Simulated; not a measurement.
A nudged elastic band was laid between two geometries of AlCl2H4N (8 atoms, charge 0, multiplicity 1).

The calculation used an electronic-structure code, RKS PBE0-D4/6-31G*.

```json
{
  "movable images": "9",
  "climbing image": "yes",
  "spring": "5.0 eV/Å²",
  "optimiser": "quadratic models (default)",
  "start path": "through a guess of the saddle point",
  "force threshold": "0.05 eV/Å",
  "iteration limit": "60",
  "end points": "relaxed"
}
```

Image 0:

```xyz
8
Properties=species:S:1:pos:R:3
Al -0.768 0.269 0.632
H -0.717 1.830 0.885
Cl -2.349 -0.480 -0.597
Cl -0.195 -1.011 2.246
H 1.302 0.754 -0.883
N 0.801 -0.094 -0.624
H 0.464 -0.537 -1.480
H 1.463 -0.730 -0.179
```

Image 10:

```xyz
8
Properties=species:S:1:pos:R:3
Al -0.541 -0.557 0.310
H -0.296 2.232 0.617
Cl -2.439 -0.159 -0.473
Cl -0.282 -0.660 2.383
H 0.268 2.061 0.159
N 0.808 -0.889 -0.767
H 0.742 -0.899 -1.775
H 1.739 -1.130 -0.456
```

Task: Which bonds break or form, and what moves?

Result: Bonds broken: Al1–H2, H5–N6. Bonds formed: H2–H5. AlCl2H4N becomes AlCl2H2N + H2.

Task: What energy profile does the band end with?

Result: The forces met the threshold. The highest image is number 5 of 0 to 10, 1.73 eV above the first end and 0.71 eV above the last; the last end lies 1.03 eV above the first. A vibrational analysis at the climbing image gives one clearly imaginary mode, 1242i cm⁻¹: a first-order saddle point. The orbitals stay closed-shell, which can raise the energy where a bond breaks towards radicals; this wasn't checked here.

```csv
image,path coordinate (Å),energy (eV),Al1–H2 (Å),H5–N6 (Å),H2–H5 (Å)
0,0.00,0.00,1.58,1.02,2.89
1,0.34,0.04,1.58,1.02,2.53
2,0.69,0.19,1.59,1.02,2.16
3,1.03,0.48,1.61,1.03,1.76
4,1.37,1.15,1.69,1.14,1.35
5,1.72,1.73,1.80,1.45,0.99
6,2.06,1.44,1.98,1.81,0.81
7,2.41,1.18,2.21,2.15,0.76
8,2.75,1.07,2.43,2.49,0.75
9,3.09,1.03,2.63,2.81,0.75
10,3.44,1.03,2.82,3.14,0.75
```

Task: What is the geometry of the highest image?

Result: 
```xyz
8
Properties=species:S:1:pos:R:3
Al -0.665 -0.155 0.476
H -0.148 1.564 0.391
Cl -2.541 -0.308 -0.453
Cl -0.353 -0.823 2.440
H 0.488 1.062 -0.179
N 0.816 -0.265 -0.664
H 0.704 -0.418 -1.662
H 1.699 -0.657 -0.349
```

Task: What are the harmonic wavenumbers there?

Result: 1242i, 133, 141, 242, 278, 427, 519, 580, 666, 738, 756, 974, 1451, 1585, 1809, 1841, 3560, 3667 cm⁻¹.

The band took 8 iterations and of the order of 5 core-minutes.

Run time: 2.7 min on 2 threads of Arm Neoverse V1 (shared host), peak memory 0.17 GiB.
